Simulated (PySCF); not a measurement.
# Frontier orbitals and the lowest excitations

Compound: trans-Zr(THF)2F4, C8H16F4O2Zr (singlet state).
Structure used (PBE0-D3(BJ)/def2-SVP), in Å, numbered top down from 1:
```
atom  x, y, z in Å
Zr1   -0.3257   -0.0617   -0.0063
O2     0.0194   -0.9760    2.0309
C3     1.3159   -1.2327    2.6134
C4     1.0522   -1.3346    4.1012
C5    -0.3494   -1.9315    4.1460
C6    -1.0395   -1.2490    2.9796
H7     1.9877   -0.4203    2.3159
H8     1.6994   -2.1736    2.1882
H9     1.8068   -1.9514    4.6092
H10    1.0649   -0.3349    4.5639
H11   -0.3111   -3.0218    3.9941
H12   -0.8707   -1.7421    5.0947
H13   -1.7977   -1.8604    2.4764
H14   -1.4983   -0.2900    3.2602
O15   -0.1801    0.8299   -2.0956
C16    1.0366    1.0322   -2.8244
C17    0.5599    1.2579   -4.2435
C18   -0.7173    2.0668   -4.0213
C19   -1.2939    1.4496   -2.7507
H20    1.6674    0.1463   -2.6774
H21    1.5559    1.9159   -2.4153
H22    1.3049    1.7796   -4.8608
H23    0.3321    0.2933   -4.7243
H24   -0.4759    3.1286   -3.8577
H25   -1.4208    2.0082   -4.8630
H26   -1.7492    2.1838   -2.0689
H27   -2.0319    0.6604   -2.9681
F28    1.6185   -0.2953    0.0030
F29   -2.1326   -0.1178    0.7311
F30   -0.2751    1.8554    0.3646
F31   -0.7137   -1.6256   -1.1018
```

The calculation used PySCF 2.14.0, density-fitted response routines, TDDFT CAM-B3LYP/def2-SVPD, vertical, gas phase, core orbitals frozen in the response, def2 core potentials past Kr. Spin–orbit coupling is left out. Note that the optimisation stopped short of convergence; the values belong to its last geometry.

Kohn–Sham orbitals with the atoms that hold most of them (Löwdin shares over 4%, at most four atoms; ? is withheld):

```tsv
orbital	ε (eV)	atoms
HOMO-3	-11.32	C4 9%, C17 9%, C5 8%, C18 8%
HOMO-2	-11.12	F29 34%, F30 23%, F31 18%, F28 9%
HOMO-1	-10.03	?
HOMO	?	O15 49%, C19 10%, C16 10%, H21 6%
LUMO	0.88	?
LUMO+1	1.00	Zr1 24%, C18 10%, C17 9%, H25 6%
LUMO+2	1.07	Zr1 52%, F29 7%, F28 6%, O15 5%
```

(1) Which atoms hold the LUMO, and with what shares?

(2) Give the leading atoms of the HOMO-1.

(3) What is the HOMO energy, and the HOMO–LUMO gap?

## Answers

(1) Zr1 (bonded to 4 F and 2 O) 33%; C4 (bonded to 2 C and 2 H) 7%; C5 (bonded to 2 C and 2 H) 7%; C3 (bonded to C, O and 2 H) 5%. By element: zirconium 33%, carbon 19% or more.

(2) O2 (bonded to 2 C and Zr) 47%; C6 (bonded to C, O and 2 H) 12%; C3 (bonded to C, O and 2 H) 11%; H8 (bonded to C) 7%. By element: oxygen 47% or more, carbon 23% or more, hydrogen 7% or more.

(3) ε(HOMO) = -9.82 eV; the gap is 10.70 eV (0.3931 hartree).

**Question.** How does S1 compare with the orbital gap of 10.70 eV?

**Answer.** S1 is at 7.36 eV (f = 0.0001), 3.34 eV below the gap, made of HOMO→LUMO+2 (69%), HOMO→LUMO (23%). Its leading pair isn't HOMO and LUMO; the energies of that pair differ by 10.89 eV. 

For S1 the Löwdin share of zirconium is at most 7% in HOMO and 52% in LUMO+2.

Next come S2 at 7.82 eV (f 0.0024), HOMO-1→LUMO (58%), HOMO-1→LUMO+2 (36%); S3 at 7.97 eV (f 0.010), HOMO→LUMO+1 (66%), HOMO→LUMO+2 (12%), HOMO→LUMO (9%); S4 at 8.03 eV (f 0.0040), HOMO→LUMO+3 (37%), HOMO→LUMO+4 (30%), HOMO→LUMO+5 (10%); S5 at 8.04 eV (f 0.0097), HOMO-1→LUMO+2 (47%), HOMO-1→LUMO (27%), HOMO-1→LUMO+1 (8%).

Löwdin shares depend on the basis, the more so with diffuse functions.

Timing: the TDDFT CAM-B3LYP/def2-SVPD run behind this (31 atoms in its input) took 4.3 min on 2 threads of Intel Xeon 6975P-C, with a peak memory of 4.6 GiB. The host was shared with other jobs, which can slow a run.
